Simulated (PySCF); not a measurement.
## Substituent effects on chemical shifts

Parent skeleton `[GaH3-:1][O+:2]1[CH2:3][CH2:4][CH2:5][CH2:6]1`; one hydrogen on atom 4 is replaced by X. Hydrogens on one atom are averaged.

One computed conformer, fast rotation and ring inversion assumed for equivalent nuclei, no solvent, no relativistic terms. σ from GIAO-PBE0/pcSseg-1; PBE0-D3(BJ)/def2-SVP geometry; PySCF 2.14.

Chemical shifts δ = σref − σ; $^{71}$Ga (σref 1710.18) against GaH4-; H2O for $^{17}$O (σref 334.56); TMS for $^{13}$C (σref 184.41) and $^{1}$H (σref 31.27), all at this level.

Parent (X = H): Ga1 262.3, O2 35.8, C3 72.9, C4 28.6, C5 28.6, C6 72.9, H(Ga1) 4.61, H(C3) 3.81, H(C4) 1.81 ppm. Effects are Δδ = δ(X) − δ(H), positive for deshielding.

Problem. Give Δδ (ppm) for X = COO-, CH2F, BF2, SCH3, CH=NMe, allyl, C2H5, OSiH3, CH3.

Solution. 
```tsv
X	SMILES	Ga1	O2	C3	C4	C5	C6	H(Ga1)	H(C3)	H(C4)
COO-	O=C([O-])[C@H]1CC[O+]([GaH3-])C1	-38.3	+0.1	+7.8	+20.3	+3.2	+1.4	-0.34	+0.63	+0.22
CH2F	FC[C@H]1CC[O+]([GaH3-])C1	-0.6	-3.3	-1.1	+14.2	+0.6	+0.3	+0.01	+0.02	+0.14
BF2	FB(F)[C@@H]1CC[O+]([GaH3-])C1	-27.3	+29.8	+4.3	-1.1	-3.3	+1.9	-0.18	+0.12	-0.52
SCH3	CS[C@@H]1CC[O+]([GaH3-])C1	+22.0	+33.4	+10.4	+15.7	+4.9	+0.4	+0.05	+0.09	+1.44
CH=NMe	C/N=C/[C@@H]1CC[O+]([GaH3-])C1	+10.3	+3.0	-1.8	+17.7	+2.2	-2.1	+0.01	+0.51	+1.00
allyl	C=CC[C@H]1CC[O+]([GaH3-])C1	+26.7	+21.1	+4.5	+9.3	+0.5	+1.0	+0.09	+0.04	+0.44
C2H5	CC[C@H]1CC[O+]([GaH3-])C1	+27.4	+20.7	+3.0	+13.2	+4.8	-0.6	+0.10	-0.09	-0.06
OSiH3	[SiH3]O[C@H]1CC[O+]([GaH3-])C1	+8.4	-2.1	+4.9	+49.0	+8.6	-0.2	+0.01	+0.04	+2.26
CH3	C[C@@H]1CC[O+]([GaH3-])C1	+28.2	+21.1	+7.3	+6.0	+5.3	+0.2	+0.12	-0.15	+0.25
```

Problem. Which position responds most, and to which substituents?

Solution. Ga1: from -38.3 ppm with COO- to +28.2 ppm with CH3.

Unscaled 17O shifts of doubly bonded oxygen tend to come out too high, by tens of ppm or more. Experimental scales use liquid or dissolved standards, which lie at an offset from isolated H2O (liquid H2O: subtract about 36 ppm).

Cost: 10 timed runs behind this (PBE0/pcSseg-1 NMR shielding; inputs of 17 to 24 atoms) needed 42 s to 2.1 min of wall time each (median 60 s), on one thread of various Arm Neoverse and Intel Xeon processors. The hosts were shared with other jobs, which can slow a run.
